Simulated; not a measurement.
The numbers below are computed, except where a source is named.
All-electron atom: the curium ion Cm+ in [Hg] 5f7 6p5 7s2 6d1 (not the ground configuration).

Level of theory: scalar-relativistic Kohn-Sham, HCTH/407, spin-polarised, spherical densities, finite nucleus; open shells are filled with parallel spins first (spin-orbit coupling, left out, can overturn this in heavy ions); Fermi nuclear charge, rms radius 5.8153 fm (a radial shooting solver on a logarithmic mesh with Libxc functionals).

Energy parts (eV):
part                       energy
total                  -849382.77
kinetic                1016108.92
electron-nucleus      -2164497.76
Hartree                 313319.67
exchange-correlation    -14313.60

Orbitals (lengths in bohr, moments of r in powers of bohr; <r^-3> diverges for s and p1/2; r(max) is where P^2 peaks):
| orbital | occ. | eigenvalue (eV) | <1/r> | r(max) | <r^2> | <r^-3> |
|---|---|---|---|---|---|---|
| 1s up | 1 | -128679.3 | 132.5 | 0.007514 | 0.0002319 | - |
| 1s down | 1 | -128679.2 | 132.5 | 0.007514 | 0.0002319 | - |
| 2s up | 1 | -24490.40 | 31.28 | 0.04521 | 0.003442 | - |
| 2s down | 1 | -24490.31 | 31.28 | 0.04521 | 0.003442 | - |
| 2p up | 3 | -20053.98 | 25.51 | 0.03909 | 0.003148 | 57040 |
| 2p down | 3 | -20053.88 | 25.51 | 0.03909 | 0.003148 | 57040 |
| 3s up | 1 | -6283.385 | 11.49 | 0.1283 | 0.02205 | - |
| 3s down | 1 | -6282.418 | 11.49 | 0.1283 | 0.02205 | - |
| 3p up | 3 | -5063.496 | 9.882 | 0.1321 | 0.02403 | 14070 |
| 3p down | 3 | -5062.479 | 9.882 | 0.1320 | 0.02403 | 14080 |
| 3d up | 5 | -4070.615 | 9.123 | 0.1081 | 0.02007 | 1504 |
| 3d down | 5 | -4069.791 | 9.124 | 0.1081 | 0.02007 | 1505 |
| 4s up | 1 | -1652.576 | 5.034 | 0.2848 | 0.1007 | - |
| 4s down | 1 | -1651.898 | 5.032 | 0.2849 | 0.1007 | - |
| 4p up | 3 | -1254.202 | 4.380 | 0.3064 | 0.1188 | 3793 |
| 4p down | 3 | -1253.608 | 4.379 | 0.3064 | 0.1188 | 3791 |
| 4d up | 5 | -876.4544 | 3.957 | 0.3089 | 0.1288 | 372.8 |
| 4d down | 5 | -875.7930 | 3.957 | 0.3090 | 0.1287 | 372.7 |
| 4f up | 7 | -484.6302 | 3.620 | 0.2657 | 0.1245 | 84.97 |
| 4f down | 7 | -483.6479 | 3.620 | 0.2658 | 0.1243 | 84.97 |
| 5s up | 1 | -386.4751 | 2.302 | 0.5853 | 0.4208 | - |
| 5s down | 1 | -383.3057 | 2.311 | 0.5843 | 0.4181 | - |
| 5p up | 3 | -260.7814 | 1.973 | 0.6524 | 0.5383 | 940.0 |
| 5p down | 3 | -256.7043 | 1.983 | 0.6507 | 0.5337 | 951.9 |
| 5d up | 5 | -134.5934 | 1.651 | 0.7315 | 0.7339 | 76.66 |
| 5d down | 5 | -129.5868 | 1.663 | 0.7280 | 0.7258 | 78.07 |
| 6s up | 1 | -68.7954 | 0.9965 | 1.227 | 1.972 | - |
| 6s down | 1 | -62.9003 | 0.9863 | 1.229 | 2.013 | - |
| 6p up | 3 | -37.8149 | 0.7935 | 1.464 | 2.989 | 159.9 |
| 6p down | 2 | -32.9183 | 0.7711 | 1.480 | 3.162 | 148.5 |
| 5f up | 7 | -19.8370 | 1.122 | 0.9139 | 1.662 | 8.953 |
| 5f down | 0 | -14.1940 | 1.109 | 0.9058 | 1.792 | 8.873 |
| 7s up | 1 | -11.5415 | 0.3801 | 2.931 | 12.39 | - |
| 6d up | 1 | -10.8113 | 0.5120 | 2.030 | 7.212 | 6.816 |
| 7s down | 1 | -10.4256 | 0.3540 | 3.111 | 13.93 | - |
| 6d down | 0 | -8.3795 | 0.4537 | 2.177 | 9.288 | 4.905 |
| 7p up | 0 | -6.4337 | 0.2716 | 3.949 | 23.07 | 16.40 |
| 7p down | 0 | -5.9612 | 0.2586 | 4.177 | 25.37 | 14.43 |

The highest occupied level is 7s down at -10.426 eV. The configuration is held as typed, so some empty levels lie below it. The electron density at the nucleus is 9.644e+06 e/bohr^3 (large components only). The density falls to 0.001 e/bohr^3 at r = 4.83 bohr.

The run behind this took 0.4 s of wall time on one thread of Arm Neoverse V2. The host was shared, so the time is rough.
